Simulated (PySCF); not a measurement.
C4H2F4NO (doublet state).
Structure used (GFN2-xTB), in Å, numbered top down from 1:
```
atom  x, y, z in Å
N1    -1.9263    2.3651    0.0989
C2    -1.7111    1.2288    0.0514
C3    -1.4307   -0.1119   -0.0251
F4    -2.2638   -0.9955    0.5330
C5    -0.2589   -0.6993   -0.7404
O6     0.8911    0.1507   -0.7158
C7     1.5962    0.1465    0.4089
F8     2.0973   -1.0670    0.7035
F9     2.6142    0.9783    0.2936
F10    0.8946    0.5083    1.4939
H11   -0.0321   -1.6864   -0.3159
H12   -0.4693   -0.8183   -1.8122
```

The hyperfine couplings belong to this conformer and change with its torsions.

The species is `FC(F)(F)OC[C](F)C#N` [radical].

Method used: UKS B3LYP, pcH-1 on C F H N O, non-relativistic, mean-field spin-orbit, GIAO (PySCF). One conformer (not necessarily the lowest) at the GFN2-xTB geometry, without solvent, vibrations or thermal averaging. A GFN2-xTB geometry isn't a minimum of the functional, and hyperfine couplings can be far from their values at a DFT geometry. Stability of the SCF solution: not tested.

(1) Break the g tensor into its mass correction, gauge correction and orbital-Zeeman/spin–orbit terms.

(2) At 9.429 GHz, how far is the centre of the isotropic spectrum from where a free electron (g = 2.002319) resonates?

(3) What effective moment and Curie constant follow for a powder?

(4) How much does each term add to the isotropic shift?

(5) In a frozen sample, at which fields do the three g values resonate at 9.5, 34, 94 and 263 GHz (hyperfine left aside), and which band first spreads them over more than twice a line width of 0.5 mT?

Answers

(1) 
```json
{"Δg (ppm)": "relativistic mass correction", "1": "-225", "2": "-225", "3": "-225"}
{"Δg (ppm)": "gauge correction", "1": "-1", "2": "48", "3": "47"}
{"Δg (ppm)": "orbital Zeeman/spin–orbit", "1": "-12", "2": "2059", "3": "2987"}
{"Δg (ppm)": "total", "1": "-238", "2": "1882", "3": "2809"}
```

So g = 2.00208, 2.00420, 2.00513 and g_iso = 2.00380; the tensor is rhombic: the two nearest values differ by 30 % of g3 − g1. Axes: g3 points within 1° of the C3–C5 bond.

(2) B = hν/(g μB) with μB/h = 13.99624 MHz/mT gives 336.45 mT for the free electron and 336.20 mT at g_iso, 0.25 mT lower.

(3) With the mean of g² = 4.0152 and S(S+1) = 0.75: μ_eff = √(⟨g²⟩S(S+1)) = 1.735 μB and χT = 0.12505·⟨g²⟩·S(S+1) = 0.377 cm³ K/mol (cgs; spin-Hamiltonian part alone).

(4) The orbital-Zeeman/spin–orbit term 1678, the mass correction -225 and the gauge correction 31 ppm, for a total of 1484 ppm. The orbital-Zeeman/spin–orbit term is the largest in size. The mass correction is the same along every axis, so the anisotropy comes from the other two: their spans along these axes are 49 (gauge) and 3000 ppm (orbital Zeeman/spin–orbit).

(5) 
| band | GHz | B(g3) mT | B(g2) mT | B(g1) mT | spread mT |
| --- | --- | --- | --- | --- | --- |
| X | 9.5 | 338.51 | 338.67 | 339.02 | 0.52 |
| Q | 34.0 | 1211.51 | 1212.07 | 1213.35 | 1.84 |
| W | 94.0 | 3349.46 | 3351.00 | 3354.55 | 5.10 |
| J | 263.0 | 9371.35 | 9375.68 | 9385.61 | 14.26 |

The spread grows in proportion to the frequency. Q band is the first where it exceeds 1.0 mT.

The Mulliken spin populations are largest on C3 (+0.74), N1 (+0.37), C2 (-0.19) and F4 (+0.07). The positive populations add up to 1.25 and the negative ones to -0.25, together 2S = 1. The angles at C3 add up to 360.0°, so it is planar.

The HOMO–LUMO gaps are 6.00 eV among the α and 6.36 eV among the β orbitals.

Run time: the PySCF run behind this (12 atoms in its input) took 77 s of wall time on one thread of Arm Neoverse V1, with a peak memory of 1 GiB. The host was shared with other jobs, which can slow a run.
